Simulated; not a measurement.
Problem. Neutral berkelium: order these configurations by energy. Method: scalar-relativistic Kohn-Sham, LDA (Slater exchange, Perdew-Wang correlation), spin-polarised, spherical densities, finite nucleus; Fermi nuclear charge, rms radius of each element as measured or else 0.836 A^(1/3) + 0.57 fm; computed with a radial shooting solver on a logarithmic mesh with Libxc functionals. Open shells are filled with parallel spins first. [Rn] 5f8 6d1 7s2; [Rn] 5f8 7s2 7p1; [Rn] 5f9 6d1 7s1; [Rn] 5f9 7s1 7p1; [Rn] 5f9 7s2.

Solution. From the lowest, in eV above it: [Rn] 5f9 7s2 0.000; [Rn] 5f8 6d1 7s2 2.082; [Rn] 5f9 6d1 7s1 2.324; [Rn] 5f9 7s1 7p1 2.719; [Rn] 5f8 7s2 7p1 3.697.

Run times: 5 timed runs behind this took 0.29 to 3.6 s of wall time each (median 0.31 s), on one thread (processor not recorded).
